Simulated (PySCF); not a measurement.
H₃Cl₃OSiTi, singlet, at a GFN2-xTB geometry of the parent state (such geometries of metal compounds can be far from the true shape) (the multiplicity is a formal guess).

Here is a job for PySCF.
```python
from pyscf import gto, scf, dft

mol = gto.Mole()
mol.atom = '''
    Ti   -0.110697    0.321793    0.061285
    Cl   -0.704785    2.384990    0.561271
    Cl    0.454712   -0.478826    2.045161
    Cl   -1.993504   -0.510313   -0.755867
    O     1.176906   -0.211248   -1.064783
    Si    1.794324   -1.634896   -1.405891
    H     2.928792   -1.925222   -0.502336
    H     2.298550   -1.564404   -2.794222
    H     0.813010   -2.740766   -1.310583
'''
mol.basis = 'sto-3g'
mol.charge = 0
mol.spin = 0
mol.verbose = 4
mol.build()

mf = dft.RKS(mol)
mf.xc = 'b3lyp'
mf.kernel()
```

Task: What HOMO energy does B3LYP/STO-3G (PySCF) give?

Result: -6.81 eV

Task: Estimate the number of basis functions that B3LYP/STO-3G returns for this input.

Result: 62

Task: Give the nuclear repulsion energy at the level B3LYP/STO-3G.

Result: 741.1013 Eh

Task: Roughly what does it cost on one core?

Result: very roughly 11 core-seconds.
